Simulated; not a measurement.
The same substitution along the group B, Al, Ga, In.

Program: an electronic-structure code. Geometries: PBE0-D4/def2-TZVP. ΔE: electronic, gas phase. CCSD(T)/CBS is the MP2 limit (def2-TZVPP, def2-QZVPP) plus CCSD(T) − MP2 in def2-TZVPP, frozen cores. This one scheme is used for every species. def2 core potentials past Kr. For Ga, In outer-core shells are correlated without core-valence functions, which leaves a few kJ/mol of doubt a bond. Scalar relativity is left out up to krypton. One conformer a species, not always the lowest.

Question: Order these by ΔE at CCSD(T)/CBS, lowest first. (Best estimate.)
A. `C[CH2][Ga]([Cl])[Cl]` + `CCC(=O)O` → `CCOC(=O)CC` + `[Cl][GaH][Cl]`
B. `C[CH2][In]([Cl])[Cl]` + `CCC(=O)O` → `CCOC(=O)CC` + `[Cl][InH][Cl]`
C. `CCB(Cl)Cl` + `CCC(=O)O` → `CCOC(=O)CC` + `ClBCl`

Answer: B (+60.5 kJ/mol), A (+70.2 kJ/mol), C (+78.7 kJ/mol).

Largest T1 diagnostic: 0.014, for `CCC(=O)O`.

Wall times of runs on species here: PBE0-D4/def2-TZVP vibrational analysis (7 runs), 13 s to 3.9 min each. They ran on 2 to 4 threads of AMD EPYC 7R13 or Arm Neoverse V1 (where recorded), plus one NVIDIA H100 GPU for one of the runs. Some shared hosts and GPUs; development build.
